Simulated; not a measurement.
Gas-phase electronic energies from the program, PBE0-D4/def2-TZVP geometries. CCSD(T)/CBS is the MP2 limit (def2-TZVPP, def2-QZVPP) plus CCSD(T) − MP2 in def2-TZVPP, frozen cores. This one scheme is used for every species. DFT in def2-TZVPP. B3LYP here is the variant with VWN-RPA as its local correlation; programs differ in this. One conformer a species, not always the lowest.

`C[SiH](S)N[SiH3]` + `O[SiH3]` → `C[SiH](S)O[SiH3]` + `N[SiH3]`  (ligand exchange at the Si–N bond)

| level | ΔE (kcal/mol) | difference from CCSD(T)/CBS |
| --- | --- | --- |
| PBE-D4 | -11.4 | 1.1 |
| r2SCAN-D4 | -12.9 | -0.4 |
| PBE0-D4 | -11.8 | 0.7 |
| B3LYP-D4 | -13.2 | -0.7 |
| ωB97X-V | -12.8 | -0.3 |
| r2SCAN | -13.0 | -0.5 |
| PBE0 | -12.2 | 0.3 |
| B3LYP | -13.8 | -1.3 |
| HF/def2-TZVPP | -15.6 | -3.1 |
| MP2/def2-TZVPP | -12.2 | 0.3 |
| CCSD/def2-TZVPP | -12.9 | -0.4 |
| MP2/def2-QZVPP | -12.3 | 0.2 |
| SCS-MP2/def2-QZVPP | -12.9 | -0.4 |
| HF/CBS(def2) | -15.9 | -3.4 |
| MP2/CBS(def2) | -12.2 | 0.3 |
| CCSD/CBS(def2) | -12.9 | -0.4 |
| CCSD(T)/CBS | -12.5 | 0 |

Largest T1 diagnostic among the species: 0.011.

In def2-TZVPP, CCSD(T) changes the Hartree–Fock value by +3.2 kcal/mol (the triples alone add +0.5 kcal/mol) and MP2 changes it by +3.5 kcal/mol.

CCSD(T)/CBS has its own doubt, a few kJ/mol and more with outer-core shells, so smaller differences from it don't rank the levels.

Wall times of runs on species here (6 to 14 atoms): PBE-D4/def2-TZVPP single point (4 runs), 0.65 to 4.2 s each on 2 to 4 threads, plus one NVIDIA H100 GPU for one of the runs; CCSD(T)/def2-QZVPP single point, 49 s on 4 threads. They ran on various AMD EPYC and Arm Neoverse processors (where recorded). Some hosts and some GPUs were shared with other jobs. The program was a development build.
